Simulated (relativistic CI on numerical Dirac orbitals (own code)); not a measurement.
Electric-dipole lines of Ra71+

Calculated at this level of theory: Dirac-Coulomb-Breit CI, orbitals from a KLI potential per configuration, a model potential for QED, unscaled Slater integrals (own radial code, finite nucleus).

Configurations in the expansion (outside the closed core [Ne]): 3s2.3p5, 3s2.3p4.3d, 3s.3p6, 3s.3p5.3d, 3s.3p4.3d2, 3p6.3d, 3s2.3p3.3d.4p, 3s2.3p4.4s, 3s.3p4.3d.4s, 3p6.4s, 3s2.3p4.4p, 3p6.4p, 3s2.3p4.4d, 3s2.3p4.4f, 3s.3p5.4s, 3p5.3d.4p, 3s.3p5.4p, 3s.3p5.4d, 3s.3p5.4f, 3s2.3p4.5s, 3s2.3p4.5p, 3s2.3p3.4s.4p, 3s2.3p4.5d, 3s2.3p4.5f, 3s2.3p4.5g, 3s.3p4.4s2, 3s.3p5.5s, 3s.3p5.5p, 3s2.3p3.3d2, 3s2.3p2.3d3, 3s.3p3.3d3, 3s2.3p2.3d2.4s, 3s2.3p2.3d2.4p, 3s2.3p2.3d2.4d, 3p5.3d2, 3p4.3d3, 3p4.3d2.4s, 3p4.3d2.4p, 3p4.3d2.4d, 3s2.3p3.3d.4s, 3s.3p3.3d2.4s, 3s2.3p2.3d.4s2, 3s2.3p2.3d.4s.4p, 3s2.3p2.3d.4s.4d, 3p5.3d.4s, 3p4.3d.4s2, 3p4.3d.4s.4p, 3p4.3d.4s.4d, 3s2.3p3.4s2, 3s.3p3.3d.4s2, 3s2.3p2.4s2.4p, 3s2.3p2.4s2.4d, 3s2.3p3.4p2, 3s2.3p2.3d.4p2, 3s.3p3.3d.4p2, 3s2.3p2.4s.4p2, 3s2.3p2.4p3, 3s2.3p2.4p2.4d. Double excitations out of closed p, d and f shells are left out; levels of such configurations are missing from the list, as are those of other unlisted configurations, and high levels can miss mixing partners. These lack a partner that the ground configuration has and come out too high: 3s2.3p4.4f, 3s.3p5.4p, 3s.3p5.4d, 3s.3p5.4f, 3s2.3p4.5s.

| λ vac (nm) | Lower | Upper | A (s⁻¹) | E lower (eV) | E upper (eV) |
| --- | --- | --- | --- | --- | --- |
| 1.0317 | 3s2.3p3.3d2 2G°_7/2 [16] | 3s2.3p2.3d3 2F_5/2 [183] | 2.43e+13 | 619.90 | 1821.59 |
| 1.0336 | 3s2.3p3.3d2 4G°_9/2 [18] | 3s2.3p2.3d3 4D_7/2 [264] | 1.26e+13 | 784.75 | 1984.29 |
| 1.0361 | 3s2.3p3.3d2 2F°_7/2 [19] | 3s2.3p2.3d3 4D_5/2 [268] | 1.74e+13 | 790.90 | 1987.60 |
| 1.0376 | 3s2.3p3.3d2 2G°_9/2 [30] | 3s2.3p2.3d3 2F_7/2 [286] | 2.55e+13 | 836.72 | 2031.58 |
| 1.0394 | 3s2.3p3.3d2 2H°_11/2 [24] | 3s2.3p2.3d3 2G_9/2 [276] | 2.36e+13 | 807.11 | 1999.93 |
| 1.0413 | 3s2.3p3.3d2 4G°_11/2 [35] | 3s2.3p2.3d3 4F_9/2 [365] | 1.75e+13 | 978.39 | 2169.07 |
| 1.0420 | 3s2.3p3.3d2 2F°_7/2 [25] | 3s2.3p2.3d3 2D_5/2 [277] | 2.10e+13 | 813.20 | 2003.12 |
| 1.0423 | 3s2.3p4.3d 2F_7/2 [5] | 3s2.3p3.3d2 2D°_5/2 [93] | 2.52e+13 | 306.92 | 1496.50 |
| 1.0432 | 3s2.3p4.3d 2D_3/2 [2] | 3s2.3p3.3d2 4P°_1/2 [91] | 2.58e+13 | 295.69 | 1484.15 |
| 1.0437 | 3s2.3p3.3d2 4G°_9/2 [18] | 3s2.3p2.3d3 2G_9/2 [260] | 9.14e+12 | 784.75 | 1972.67 |
| 1.0453 | 3s2.3p4.3d 4F_9/2 [8] | 3s2.3p3.3d2 4D°_7/2 [144] | 2.38e+13 | 476.27 | 1662.42 |
| 1.0462 | 3s2.3p3.3d2 2F°_7/2 [25] | 3s2.3p2.3d3 2F_7/2 [273] | 1.68e+13 | 813.20 | 1998.32 |
| 1.0464 | 3s2.3p4.3d 4D_5/2 [3] | 3s2.3p3.3d2 4D°_3/2 [92] | 2.05e+13 | 304.31 | 1489.13 |
| 1.0470 | 3s2.3p3.3d2 2G°_9/2 [30] | 3s2.3p2.3d3 2G_9/2 [282] | 1.91e+13 | 836.72 | 2020.86 |
| 1.0479 | 3s2.3p4.3d 2D_3/2 [6] | 3s2.3p3.3d2 2D°_3/2 [95] | 2.55e+13 | 332.49 | 1515.66 |
| 1.0481 | 3s2.3p4.3d 2D_5/2 [12] | 3s2.3p3.3d2 2P°_3/2 [157] | 2.42e+13 | 526.93 | 1709.89 |
| 1.0484 | 3s2.3p4.3d 2F_7/2 [7] | 3s2.3p3.3d2 2D°_5/2 [140] | 1.22e+13 | 474.18 | 1656.76 |
| 1.0518 | 3s2.3p3.3d2 2H°_11/2 [24] | 3s2.3p2.3d3 2H_11/2 [266] | 2.57e+13 | 807.11 | 1985.92 |
| 1.0518 | 3s2.3p4.3d 2F_7/2 [7] | 3s2.3p3.3d2 2F°_5/2 [136] | 9.49e+12 | 474.18 | 1652.94 |
| 1.0522 | 3s2.3p3.3d2 2F°_7/2 [40] | 3s2.3p2.3d3 2G_9/2 [398] | 1.62e+13 | 1032.85 | 2211.16 |
| 1.0536 | 3s2.3p4.3d 4D_5/2 [3] | 3s2.3p3.3d2 2D°_5/2 [89] | 1.11e+13 | 304.31 | 1481.04 |
| 1.0544 | 3s2.3p4.3d 2P_3/2 [11] | 3s2.3p3.3d2 2P°_3/2 [153] | 1.62e+13 | 521.92 | 1697.80 |
| 1.0545 | 3s2.3p4.3d 2F_7/2 [5] | 3s2.3p3.3d2 2F°_7/2 [90] | 2.06e+13 | 306.92 | 1482.70 |
| 1.0546 | 3s2.3p3.3d2 4F°_9/2 [38] | 3s2.3p2.3d3 2H_11/2 [369] | 1.45e+13 | 996.85 | 2172.50 |
| 1.0547 | 3s2.3p5 2P°_3/2 [1] | 3s2.3p4.3d 2P_1/2 [57] | 2.89e+13 | 0.00 | 1175.57 |
| 1.0562 | 3s2.3p4.3d 2D_5/2 [12] | 3s2.3p3.3d2 2F°_7/2 [155] | 1.46e+13 | 526.93 | 1700.81 |
| 1.0572 | 3s2.3p4.3d 4F_9/2 [8] | 3s2.3p3.3d2 2G°_9/2 [132] | 7.42e+12 | 476.27 | 1649.08 |
| 1.0576 | 3s2.3p4.3d 2F_7/2 [7] | 3s2.3p3.3d2 2F°_7/2 [131] | 6.93e+12 | 474.18 | 1646.49 |
| 1.0578 | 3s2.3p3.3d2 4G°_11/2 [35] | 3s2.3p2.3d3 4G_11/2 [346] | 1.44e+13 | 978.39 | 2150.45 |
| 1.0628 | 3s2.3p4.3d 2D_5/2 [10] | 3s2.3p3.3d2 2F°_5/2 [147] | 1.63e+13 | 513.42 | 1680.04 |
| 1.0629 | 3s2.3p3.3d2 4G°_11/2 [35] | 3s2.3p2.3d3 4H_13/2 [342] | 1.18e+13 | 978.39 | 2144.89 |
| 1.0631 | 3s2.3p4.3d 2D_5/2 [10] | 3s2.3p3.3d2 2F°_7/2 [146] | 1.29e+13 | 513.42 | 1679.69 |
| 1.0642 | 3s2.3p4.3d 2F_7/2 [7] | 3s2.3p3.3d2 2G°_7/2 [129] | 9.27e+12 | 474.18 | 1639.23 |
| 1.0662 | 3s2.3p5 2P°_3/2 [1] | 3s2.3p4.3d 2P_3/2 [55] | 1.25e+13 | 0.00 | 1162.90 |
| 1.0683 | 3s2.3p4.3d 4F_9/2 [8] | 3s2.3p3.3d2 4G°_11/2 [126] | 1.09e+13 | 476.27 | 1636.85 |
| 1.0688 | 3s2.3p4.3d 4F_9/2 [8] | 3s2.3p3.3d2 2G°_9/2 [125] | 9.27e+12 | 476.27 | 1636.29 |
| 1.0696 | 3s2.3p4.3d 2F_7/2 [7] | 3s2.3p3.3d2 4F°_9/2 [123] | 9.55e+12 | 474.18 | 1633.36 |
| 1.0704 | 3s2.3p5 2P°_3/2 [1] | 3s2.3p4.3d 2D_5/2 [54] | 1.21e+13 | 0.00 | 1158.34 |
| 1.0706 | 3s2.3p3.3d2 2G°_7/2 [16] | 3s2.3p2.3d3 2G_7/2 [171] | 1.81e+13 | 619.90 | 1778.02 |
| 1.0755 | 3s2.3p3.3d2 2F°_5/2 [14] | 3s2.3p2.3d3 4F_5/2 [166] | 1.17e+13 | 618.57 | 1771.36 |
| 1.1085 | 3s2.3p4.3d 4D_5/2 [3] | 3s2.3p3.3d2 4H°_7/2 [83] | 4.35e+12 | 304.31 | 1422.82 |
| 2.3402 | 3s2.3p4.3d 2F_7/2 [5] | 3s2.3p3.3d2 2G°_9/2 [30] | 1.49e+12 | 306.92 | 836.72 |
| 2.3529 | 3s2.3p5 2P°_3/2 [1] | 3s2.3p4.3d 2D_5/2 [12] | 1.66e+12 | 0.00 | 526.93 |
| 2.3657 | 3s2.3p4.3d 4D_5/2 [3] | 3s2.3p3.3d2 2G°_7/2 [27] | 1.25e+12 | 304.31 | 828.39 |
| 2.4507 | 3s2.3p4.3d 2D_5/2 [12] | 3s2.3p3.3d2 2F°_7/2 [40] | 1.64e+12 | 526.93 | 1032.85 |

Terms are leading LS components. Brackets give the number of a level in order of energy, since labels repeat. The list gives strong lines, with weight on those to low levels, without lines whose two gauges differ by over a factor of 2.5, among the lowest 400 of 10102 levels, so that lines to higher ones, which can be the strongest, are missing. Levels whose partners in the same complex of configurations lie outside the list can be far off, and so can their lines. Rates are taken at the computed energies, electric ones in the length gauge.

At this charge energies of transitions that change n are usually good to better than 1 %, and those within a shell (Δn = 0) to a few per cent.

LS names give the leading component of a level, which can be under half, so a name can repeat, a term be missing and a line seem to break the LS rules.

The run behind this took 19 s (wall time) on one thread of Intel Xeon Platinum 8175M (Skylake/Cascade Lake). The host was shared, so the time is rough.
